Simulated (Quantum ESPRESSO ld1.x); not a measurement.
Fr XLVI, configuration [Kr] 4d6. Calculated with ld1.x of Quantum ESPRESSO 7.5: non-relativistic Kohn-Sham, LDA (Slater exchange, VWN5 correlation), spin-unpolarised, spherical densities, point nucleus; relativity is left out, which matters for an element this heavy.

Normalised radial functions P(r) = r R(r), r in bohr:

r,3p,4s,4p
0.001507,0.0143,0.1961,0.0083
0.001915,0.0227,0.2402,0.0131
0.002435,0.0359,0.2911,0.0207
0.003095,0.0564,0.3478,0.0325
0.003935,0.0879,0.4080,0.0506
0.005002,0.1355,0.4666,0.0780
0.006359,0.2062,0.5156,0.1187
0.008084,0.3087,0.5424,0.1775
0.01028,0.4522,0.5296,0.2598
0.01306,0.6444,0.4563,0.3696
0.01661,0.8855,0.3022,0.5064
0.02111,1.1594,0.0571,0.6596
0.02705,1.4292,-0.2757,0.8052
0.03439,1.5899,-0.6134,0.8793
0.04372,1.5268,-0.8498,0.8111
0.05558,1.1091,-0.8325,0.5245
0.07066,0.2748,-0.4445,-0.0032
0.08982,-0.8686,0.2717,-0.6641
0.1142,-1.9911,1.0086,-1.1745
0.1452,-2.6445,1.2566,-1.1570
0.1845,-2.5409,0.6402,-0.4029
0.2346,-1.8103,-0.6428,0.8264
0.2982,-0.9310,-1.7769,1.8182
0.3791,-0.3268,-1.9943,1.9548
0.482,-0.0721,-1.3473,1.3191
0.6127,-0.0089,-0.5583,0.5592
0.7789,-0.0005,-0.1329,0.1388
0.9901,0.0000,-0.0162,0.0180

3p: eigenvalue -5554.9 eV, 1 radial node at r = 0.0752 bohr, <r> = 0.171 bohr, 90 % of the charge inside 0.254 bohr. 4s: eigenvalue -2675.5 eV, 3 radial nodes at r = 0.0221, 0.0827, 0.210 bohr, <r> = 0.358 bohr, 90 % of the charge inside 0.504 bohr. 4p: eigenvalue -2563.6 eV, 2 radial nodes at r = 0.0706, 0.201 bohr, <r> = 0.354 bohr, 90 % of the charge inside 0.503 bohr.

Time and hardware: the run behind this took 1.1 s on one thread (processor not recorded).
